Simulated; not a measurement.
Values are calculated unless marked as measured or tabulated.
The europium ion Eu2+, configuration [Xe] 4f6.75 6s0.25 (fractional occupations, a model configuration). Level of theory: scalar-relativistic Kohn-Sham, r2SCAN, spin-polarised, spherical densities, finite nucleus; open shells are filled with parallel spins first (spin-orbit coupling, left out, can overturn this in heavy ions); meta-GGA in the generalised Kohn-Sham scheme; Fermi nuclear charge, rms radius 5.1115 fm (a radial shooting solver on a logarithmic mesh with Libxc functionals).

Local quantities along the radius. ELF = 1/(1 + alpha^2) is the electron localisation function; alpha = (tau - tau_W)/tau_unif compares the Pauli kinetic energy density with that of the uniform gas (summed over spins); r v_xc is r times the local exchange-correlation potential of spin up (hartree bohr, multiplicative part alone). tau is taken from the large components.

| r (bohr) | ELF | alpha | r v_xc |
|---|---|---|---|
| 0.001253 | 0.999 | 0.02439 | -0.1357 |
| 0.001698 | 0.999 | 0.02574 | -0.1620 |
| 0.002302 | 0.999 | 0.02828 | -0.1966 |
| 0.003119 | 0.999 | 0.03264 | -0.2409 |
| 0.004194 | 0.998 | 0.03986 | -0.2939 |
| 0.005684 | 0.997 | 0.05295 | -0.3585 |
| 0.007703 | 0.994 | 0.07781 | -0.4325 |
| 0.01044 | 0.983 | 0.1298 | -0.5143 |
| 0.01415 | 0.941 | 0.2511 | -0.6035 |
| 0.01918 | 0.768 | 0.5502 | -0.6549 |
| 0.02599 | 0.436 | 1.138 | -0.5715 |
| 0.03522 | 0.334 | 1.414 | -0.7041 |
| 0.04774 | 0.552 | 0.9004 | -0.8819 |
| 0.06469 | 0.741 | 0.5912 | -1.052 |
| 0.08768 | 0.629 | 0.7681 | -1.083 |
| 0.1179 | 0.346 | 1.375 | -1.014 |
| 0.1598 | 0.520 | 0.9604 | -1.294 |
| 0.2165 | 0.747 | 0.5814 | -1.484 |
| 0.2934 | 0.454 | 1.097 | -1.196 |
| 0.3977 | 0.282 | 1.594 | -1.217 |
| 0.539 | 0.718 | 0.6265 | -1.700 |
| 0.7305 | 0.610 | 0.8002 | -1.575 |
| 0.99 | 0.323 | 1.447 | -1.339 |
| 1.342 | 0.542 | 0.9189 | -1.335 |
| 1.818 | 0.641 | 0.7477 | -1.159 |
| 2.445 | 0.304 | 1.513 | -0.8073 |
| 3.313 | 0.042 | 4.775 | -0.5047 |
| 4.49 | 0.091 | 3.153 | -0.5600 |
| 6.086 | 0.370 | 1.304 | -0.1588 |
| 8.248 | 0.166 | 2.238 | 1.874 |

On this mesh the ELF has minima near r = 0.035, 0.12, 0.34, 0.99, 3.9 bohr, which separate the shells, and maxima near 0.065 (0.74), 0.22 (0.75), 0.63 (0.72), 1.6 (0.65).

Run time: the calculation behind this needed 0.27 s of wall time on one thread of Arm Neoverse V2. The host was shared with other jobs, which can slow a run.
